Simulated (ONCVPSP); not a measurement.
**PBE ONCV dataset for europium (Eu), scalar-relativistic all-electron reference.**

```
Element                 : europium (Eu)
Generator               : ONCVPSP 4.0.1
Type                    : optimised norm-conserving Vanderbilt (ONCV)
Functional              : PBE
Relativity              : scalar-relativistic
Frozen core             : [Kr] 4d10
Valence charge          : 17
Reference configuration : 4f7 5s2 5p6 6s2
Partial waves           : 5s+6s: rc 2.35 bohr, ncon 4, nbas 7, qcut 6.6 1/bohr, 3 projectors, debl 0.6 Ha; 5p: rc 2.00 bohr, ncon 5, nbas 9, qcut 7.1 1/bohr, 1 projector; d scattering state at 0.02 Ha: rc 2.00 bohr, ncon 3, nbas 7, qcut 5 1/bohr, 2 projectors, debl 0.9 Ha; 4f: rc 1.45 bohr, ncon 3, nbas 8, qcut 12.3 1/bohr, 2 projectors, debl 1.4 Ha
Local potential         : polynomial inside 1.05 bohr (lpopt 4, dvloc0 0 Ha)
Core correction         : none
```

All-electron outer shells of the reference configuration (PBE, scalar-relativistic, ld1.x):

| shell | level (eV) | outermost node (bohr) | outermost maximum (bohr) |
| --- | --- | --- | --- |
| 5s | -44.66 | 0.67 | 1.23 |
| 5p | -23.77 | 0.72 | 1.41 |
| 6s | -3.62 | 1.67 | 3.60 |
| 4f | -2.72 | – | 0.60 |

Q: Is a potential produced?

A: No. ONCVPSP 4.0.1 stopped with "sratom123: lschfb convergence ERROR n,l,iter= 4 3 4": the all-electron bound-state solver failed for one shell.

The ONCVPSP run behind this lasted 0.06 s of wall time on one thread (processor not recorded). Launch command: `oncvpsp.x < Eu.dat > Eu.out`.
